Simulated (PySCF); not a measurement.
Someone meant to run M062X/cc-pVTZ run with PySCF on HCu, charge -1, doublet, geometry from GFN2-xTB (such geometries of metal compounds can be far from the true shape) (the multiplicity is a formal guess) (in this run its highest filled SCF level lies above zero, so its values depend strongly on the basis, on diffuse functions most of all).

The PySCF input:
```python
from pyscf import gto, scf, dft

mol = gto.M(
    atom='''
Cu   -0.000000   -0.000000   -0.052141
H     0.000000    0.000000    1.512090
''',
    basis='cc-pvtz',
    charge=-1,
    spin=1,
    verbose=4,
)

mf = dft.UKS(mol)
mf.xc = 'm062x'
mf.disp = 'd3-bj'
mf.kernel()
```

The log (banner, timings and long lists left out):

```
number of NR pGTOs = 147
number of NR cGTOs = 82
basis = cc-pvtz
ecp = {}

******** <class 'pyscf.dft.uks.UKS'> ********
method = UKS
initial guess = minao
damping factor = 0
level_shift factor = 0
DIIS = <class 'pyscf.scf.diis.CDIIS'>
diis_start_cycle = 1
diis_space = 8
diis_damp = 0
SCF conv_tol = 1e-09
SCF conv_tol_grad = None
SCF max_cycles = 50
direct_scf = True
direct_scf_tol = 1e-13
number electrons alpha = 16  beta = 15
XC library pyscf.dft.libxc version 7.1.2
    S. Lehtola, C. Steigemann, M. J. T. Oliveira, and M. A. L. Marques,  SoftwareX 7, 1–5 (2018)
XC functionals = m062x
    Y. Zhao and D. G. Truhlar,  Theor. Chem. Acc. 120, 215 (2008)
    Y. Zhao and D. G. Truhlar,  Theor. Chem. Acc. 120, 215 (2008)
radial grids:
    Treutler-Ahlrichs [JCP 102, 346 (1995); DOI:10.1063/1.469408] (M4) radial grids

becke partition: Becke, JCP 88, 2547 (1988); DOI:10.1063/1.454033
pruning grids: <function nwchem_prune>
grids dens level: 3
symmetrized grids: False
atomic radii adjust function: <function treutler_atomic_radii_adjust>
small_rho_cutoff = 0
Set gradient conv threshold to 3.16228e-05
tot grids = 30448
Traceback (most recent call last):
  File "input.py", line 17, in <module>
    mf.kernel()
  File "<string>", line 2, in kernel
  File "site-packages/pyscf/scf/hf.py", line 2099, in scf
  File "site-packages/pyscf/scf/hf.py", line 133, in kernel
  File "site-packages/pyscf/scf/hf.py", line 311, in energy_tot
  File "site-packages/pyscf/scf/dispersion.py", line 256, in check_disp
ValueError: Unknown dispersion version d3-bj.
```

Q: Find the mistake and give the fix.

A: The dispersion key is misspelt. The program stops before any SCF cycle: `ValueError: Unknown dispersion version d3-bj.`. Mend: drop it, as the mended run does. PySCF's spelling is d3bj, but M06-2X has no standard D3(BJ) parameters (its D3 fit uses zero damping).
```diff
 mf.xc = 'm062x'
-mf.disp = 'd3-bj'
 mf.kernel()
```
The mended run converges to -1641.08268 Eh.
